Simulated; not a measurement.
Results of a calculation; reference values are marked as such.
Initial-state core-level shifts of the berkelium ion Bk3+ when its valence configuration changes from [Rn] 5f8. Level of theory: Dirac Kohn-Sham, LDA (Slater exchange, Perdew-Wang correlation), spin-unpolarised, spherical densities, finite nucleus; open shells are shared between the two j in proportion to 2j + 1; Fermi nuclear charge, rms radius 5.82 fm (estimated from 0.836 A^(1/3) + 0.57 fm) (a radial shooting solver on a logarithmic mesh with Libxc functionals). Shifts are changes of the shell-averaged eigenvalues in eV (positive: less bound); the change of the density at the nucleus, which sets a Mossbauer isomer shift, is in e/bohr^3, on a base of 9.411e+06.

| valence | 3s | 4s | 5p | 6p | density at nucleus |
|---|---|---|---|---|---|
| 5f7 7p1 | -9.545 | -9.464 | -9.157 | -5.962 | +209.2 |
| 5f7 6d1 | -6.105 | -6.036 | -5.744 | -2.846 | +165.3 |
| 5f7.5 7p0.5 | -4.693 | -4.658 | -4.520 | -2.981 | +100.0 |
| 5f6 6d1 7p1 | -16.144 | -15.959 | -15.246 | -8.818 | +394.2 |
| 5f6 6d1 7s1 | -14.744 | -14.556 | -13.853 | -7.524 | +850.0 |
| 5f6 7p2 | -19.714 | -19.507 | -18.754 | -11.918 | +451.2 |
| 5f5 6d1 7s2 | -23.991 | -23.640 | -22.388 | -12.264 | +1642.1 |
| 5f7.5 6d0.5 | -3.000 | -2.969 | -2.835 | -1.423 | +80.6 |
| 5f7 7s1 | -8.139 | -8.056 | -7.755 | -4.654 | +641.7 |

Timing: 10 timed runs behind this took 0.25 to 0.29 s of wall time each (median 0.28 s), on one thread (processor not recorded).
